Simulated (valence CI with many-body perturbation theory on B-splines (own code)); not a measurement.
Values are calculated unless marked as measured or tabulated.
**Hyperfine factors and g values of Pa XLIII**

Method: relativistic CI+MBPT: three valence electrons over a frozen Dirac-Fock core [Kr] 4d10, radial functions for each j: 8 s, 8 p, 9 d, 9 f, 6 g, 3 h, 2 i, with the one-electron correlation potential Σ1 (screened to all orders), the two-electron term Σ2, the three-electron term Σ3, Breit, model QED; selected single and double excitations, second order for the rest, scaled by the run's own slope (own B-spline code, finite nucleus).

No measured spectrum was set against this ion. As an estimate, large intervals hold to a few tenths of a per cent, small ones and those within an open d or f shell to about a per cent. Core correlation moves these levels by up to 6900 cm⁻¹, and in measured spectra 5 to 20 % of such shifts remained as error; rates that hang on mixing are uncertain with them. Only levels of the ground parity were solved; by the run's estimate the other parity begins above the list, which can be wrong where configurations are misplaced.

A/g_I is the dipole constant over the nuclear g factor μ/I (μ in nuclear magnetons, uniformly magnetised nucleus), B/Q the quadrupole constant per barn. Both hold the static response of the core; the bare values leave it out. Large factors of s and p1/2 electrons are usually good to 5 to 10 %; those of open d and f shells near neutrality can be off by tens of per cent, and small factors of p3/2, d and f electrons come from cancelling terms and can be off by a factor of two or in sign, in half-filled shells by more. B is blank for J = 1/2, where it vanishes, and for nearly pure S terms. Energies count from the lowest level.

Levels are named by their leading jj configuration (3d3/2^4 stands for four electrons in 3d with j = 3/2), which in mixed levels can hold well under half, so a name can repeat and another be missing. Letters in brackets count levels of one name in rising energy.

| Level | E (eV) | g | A/g_I (MHz) | A/g_I bare | B/Q (MHz/b) | B/Q bare |
| --- | --- | --- | --- | --- | --- | --- |
| (4f5/2^3) J=9/2 | 0.000 | 0.800 | 12000 | 11700 | 1920 | 1770 |
| (4f5/2^3) J=3/2 | 6.934 | 0.772 | 12300 | 11900 | -989 | -909 |
| (4f5/2^3) J=5/2 | 11.198 | 0.785 | 12000 | 11700 | 1690 | 1570 |
| (4f5/2^2 4f7/2) J=11/2 [a] | 11.831 | 0.974 | 8950 | 9070 | 4190 | 3780 |
| (4f5/2^2 4f7/2) J=9/2 [a] | 15.692 | 0.998 | 8930 | 9150 | -4170 | -3840 |
| (4f5/2^2 4f7/2) J=13/2 | 17.553 | 1.023 | 8480 | 8750 | 11400 | 10300 |
| (4f5/2^2 4f7/2) J=5/2 [a] | 18.134 | 0.976 | 8590 | 8680 | -8200 | -7530 |
| (4f5/2^2 4f7/2) J=3/2 [a] | 18.368 | 1.318 | 3460 | 4450 | -4080 | -3810 |
| (4f5/2^2 4f7/2) J=7/2 [a] | 18.527 | 0.999 | 8800 | 9000 | -9180 | -8430 |
| (4f5/2^2 4f7/2) J=15/2 | 20.993 | 1.047 | 8300 | 8660 | 19700 | 17900 |
| (4f5/2^2 4f7/2) J=7/2 [b] | 21.401 | 1.059 | 7190 | 7480 | 4640 | 4180 |
| (4f5/2^2 4f7/2) J=1/2 | 23.799 | 0.262 | 25100 | 23800 |  |  |
| (4f5/2^2 4f7/2) J=3/2 [b] | 23.946 | 1.060 | 8150 | 8550 | 2870 | 2680 |
| (4f5/2^2 4f7/2) J=5/2 [b] | 24.003 | 1.114 | 7100 | 7620 | 8100 | 7460 |
| (4f5/2^2 4f7/2) J=11/2 [b] | 24.005 | 1.052 | 7790 | 8120 | 7380 | 6590 |
| (4f5/2^2 4f7/2) J=9/2 [b] | 25.635 | 1.105 | 6860 | 7310 | 7440 | 6710 |
| (4f5/2 4f7/2^2) J=13/2 [a] | 27.168 | 1.023 | 7620 | 7800 | 10900 | 9930 |
| (4f5/2 4f7/2^2) J=9/2 [a] | 30.435 | 1.071 | 7500 | 7870 | -5810 | -5270 |
| (4f5/2 4f7/2^2) J=15/2 | 31.111 | 1.070 | 7190 | 7530 | 17100 | 15500 |
| (4f5/2 4f7/2^2) J=7/2 [a] | 31.222 | 1.067 | 6820 | 7100 | -7790 | -7130 |
| (4f5/2 4f7/2^2) J=11/2 [a] | 31.609 | 1.076 | 6720 | 7040 | 2660 | 2330 |
| (4f5/2 4f7/2^2) J=3/2 [a] | 32.598 | 1.256 | 2750 | 3410 | -1480 | -1310 |
| (4f5/2 4f7/2^2) J=5/2 [a] | 34.562 | 1.175 | 5230 | 5810 | -9330 | -8550 |
| (4f5/2^2 4f7/2) J=7/2 [c] | 35.014 | 1.309 | 3880 | 4880 | 15500 | 14100 |
| (4f5/2 4f7/2^2) J=9/2 [b] | 35.275 | 1.063 | 6640 | 6900 | 7050 | 6420 |
| (4f5/2 4f7/2^2) J=11/2 [b] | 36.262 | 1.104 | 6940 | 7400 | 2340 | 2100 |
| (4f5/2 4f7/2^2) J=1/2 | 36.422 | 0.389 | 20400 | 19300 |  |  |
| (4f5/2 4f7/2^2) J=13/2 [b] | 37.308 | 1.054 | 7630 | 7950 | 11200 | 10300 |
| (4f5/2 4f7/2^2) J=17/2 | 38.158 | 1.053 | 7490 | 7790 | 30200 | 27600 |
| (4f5/2 4f7/2^2) J=3/2 [b] | 38.353 | 1.006 | 8490 | 8690 | 7880 | 7140 |
| (4f5/2 4f7/2^2) J=5/2 [b] | 39.856 | 0.992 | 9370 | 9610 | -516 | -413 |
| (4f5/2 4f7/2^2) J=9/2 [c] | 43.305 | 1.115 | 6590 | 7050 | 103 | 118 |
| (4f7/2^3) J=15/2 | 43.578 | 1.073 | 6360 | 6620 | 15900 | 14500 |
| (4f5/2 4f7/2^2) J=7/2 [b] | 43.887 | 1.055 | 5460 | 5550 | 23000 | 21000 |
| (4f5/2 4f7/2^2) J=7/2 [c] | 45.900 | 1.080 | 7860 | 8310 | 5240 | 4780 |
| (4f7/2^3) J=9/2 | 47.276 | 1.080 | 6830 | 7180 | 88.9 | 156 |
| (4f7/2^3) J=3/2 | 48.858 | 1.087 | 6150 | 6450 | -9540 | -8660 |
| (4f7/2^3) J=11/2 | 48.864 | 1.108 | 6070 | 6450 | 3140 | 2880 |
| (4f7/2^3) J=5/2 | 50.783 | 1.106 | 7410 | 7920 | 14700 | 13400 |
| (4f5/2 4f7/2^2) J=5/2 [c] | 61.039 | 0.895 | 9620 | 9470 | 20400 | 18600 |

Problem. Take the isotope of mass number 231, with I = 3/2, μ = 1.99 μN and Q = -1.72 b. What is the hyperfine structure of (4f5/2^3) J=5/2?

Solution. From the table A = 16000 MHz, B = -2910 MHz. Shifts from the centre of gravity in MHz: F = 1: -86000, F = 2: -51700, F = 3: -2400, F = 4: 59300.

The calculation behind this took 97 s of wall time on one thread of Intel Xeon at 2.3 GHz. The host was shared with other jobs.
